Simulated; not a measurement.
The numbers below are computed, except where a source is named.
Numerical settings for neutral livermorium, [Rn] 5f14 6d10 7s2 7p4. Level of theory: scalar-relativistic Kohn-Sham, PBE, spin-unpolarised, spherical densities, point nucleus (a radial shooting solver on a logarithmic mesh with Libxc functionals). The defaults (mesh step 0.008 in ln r, mesh end at 40 bohr or more with all orbitals vanishing there, Anderson mixing 0.5 over 9 steps, residual threshold near 1e-9 with the energy settled to 1e-9 hartree or 1e-11 of itself, here a cap of 73 iterations) give E = -51906.983 hartree and 7p at -5.180 eV in 15 iterations. Run on one thread of a shared host, so times are rough (Arm Neoverse N1): 0.3 s of CPU time, 0.3 s wall, 15 iterations on 2728 mesh points. Changes against that run (0 stands for a change within the tolerance of the run):

[
 {"setting": "mesh step in ln r 0.003", "iterations": "15", "converged": "yes", "E (mhartree)": "0", "e(7p) (meV)": "0", "CPU (s)": "0.76"},
 {"setting": "mesh step in ln r 0.12", "iterations": "4", "converged": "no", "E (mhartree)": "diverged", "e(7p) (meV)": "-", "CPU (s)": "0.02"},
 {"setting": "mesh step in ln r 0.05", "iterations": "15", "converged": "yes", "E (mhartree)": "+1.45", "e(7p) (meV)": "0", "CPU (s)": "0.07"},
 {"setting": "mesh end (bohr) 1", "iterations": "14", "converged": "level above zero", "E (mhartree)": "+6.58e+05", "e(7p) (meV)": "+1.67e+06", "CPU (s)": "0.22"},
 {"setting": "mesh end (bohr) 400", "iterations": "15", "converged": "yes", "E (mhartree)": "0", "e(7p) (meV)": "0", "CPU (s)": "0.3"},
 {"setting": "residual threshold 1e-05", "iterations": "10", "converged": "yes", "E (mhartree)": "0", "e(7p) (meV)": "-0.514", "CPU (s)": "0.24"},
 {"setting": "residual threshold 0.01", "iterations": "10", "converged": "yes", "E (mhartree)": "0", "e(7p) (meV)": "-0.514", "CPU (s)": "0.24"},
 {"setting": "mixing 1", "iterations": "12", "converged": "yes", "E (mhartree)": "0", "e(7p) (meV)": "0", "CPU (s)": "0.26"},
 {"setting": "linear mixing, mixing 1", "iterations": "73", "converged": "no", "E (mhartree)": "+3.85e+05", "e(7p) (meV)": "-9.21e+05", "CPU (s)": "3.8"},
 {"setting": "linear mixing, mixing 0.05", "iterations": "73", "converged": "no", "E (mhartree)": "-227", "e(7p) (meV)": "-68.6", "CPU (s)": "1.4"},
 {"setting": "mixing history 20", "iterations": "16", "converged": "yes", "E (mhartree)": "0", "e(7p) (meV)": "0", "CPU (s)": "0.32"},
 {"setting": "iteration cap 3", "iterations": "3", "converged": "no", "E (mhartree)": "-1.12e+03", "e(7p) (meV)": "-442", "CPU (s)": "0.09"}
]

Settled on a wrong energy, with an occupied level pushed above zero by the early mesh end: mesh end (bohr) 1 (+658 hartree). Apart from these: settings that end as converged yet miss the energy by more than 1 mhartree: mesh step in ln r 0.05 (+0.00145 hartree). A mesh that ends early acts as a hard wall.
